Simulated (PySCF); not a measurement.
All of these have the formula C7H8NP. Computed, not measured: PySCF, TDDFT wB97X-D/def2-SVPD, vertical, gas phase, core orbitals frozen in the response. Geometries: GFN2-xTB; one conformer of each isolated species. Triplets are in the Tamm–Dancoff approximation. 'Strongest' means the level of largest summed f among the lowest 8 singlets; it needn't be the same kind of state in each.

Question: Rank by computed HOMO–LUMO gap, highest first.
A. `C=Cc1ncc(C)cp1`
B. `C#Cc1cn(cp1)CC`
C. `C=Cc1nccpc1C`
D. `c1cc(P2CC2)ccn1`
E. `C1=CN=C(C2CC2)P=C1`

Answer: D (9.64 eV), B (9.34 eV), E (8.50 eV), C (8.31 eV), A (7.98 eV).

```tsv
SMILES	gap (eV)	f (strongest)	α (au)	strongest (eV)	S1 (eV)	S1 mainly
c1cc(P2CC2)ccn1	9.64	0.17	107.6	6.89	4.89	H-1→L (56%)
C#Cc1cn(CC)cp1	9.34	0.31	115.0	5.82	5.23	H→L (79%)
c1cnc(C2CC2)pc1	8.50	0.41	109.9	6.06	3.86	H-1→L (98%)
C=Cc1nccpc1C	8.31	0.66	115.9	5.70	4.03	H-1→L (97%)
C=Cc1ncc(C)cp1	7.98	0.55	118.3	5.79	3.75	H-1→L (98%)
```

H and L stand for HOMO and LUMO.

- `c1cc(P2CC2)ccn1`: Löwdin shares by element: HOMO phosphorus 36%, carbon 18% or more, nitrogen 15% (atoms not listed hold the other 31%); LUMO carbon 44% or more, nitrogen 20% (atoms not listed hold the other 36%).
- `C#Cc1cn(CC)cp1`: Löwdin shares by element: HOMO carbon 57% or more, phosphorus 14% (atoms not listed hold the other 29%); LUMO carbon 40% or more, phosphorus 37% (atoms not listed hold the other 23%).
- `c1cnc(C2CC2)pc1`: Löwdin shares by element: HOMO carbon 40% or more, phosphorus 26% (atoms not listed hold the other 34%); LUMO carbon 45% or more, phosphorus 32% (atoms not listed hold the other 23%).
- `C=Cc1nccpc1C`: Löwdin shares by element: HOMO carbon 63% or more (atoms not listed hold the other 37%); LUMO phosphorus 29%, carbon 26% or more, nitrogen 15% (atoms not listed hold the other 30%).
- `C=Cc1ncc(C)cp1`: Löwdin shares by element: HOMO carbon 44% or more, phosphorus 18% (atoms not listed hold the other 38%); LUMO carbon 36% or more, phosphorus 31% (atoms not listed hold the other 32%).

Cost: 5 timed runs behind this (TDDFT wB97X-D/def2-SVPD; inputs of 17 atoms) took 44 s to 3 min of wall time each (median 2.9 min), on one thread of Arm Neoverse N1 or Intel Xeon 6975P-C (where recorded). Some hosts were shared, so the times are rough.
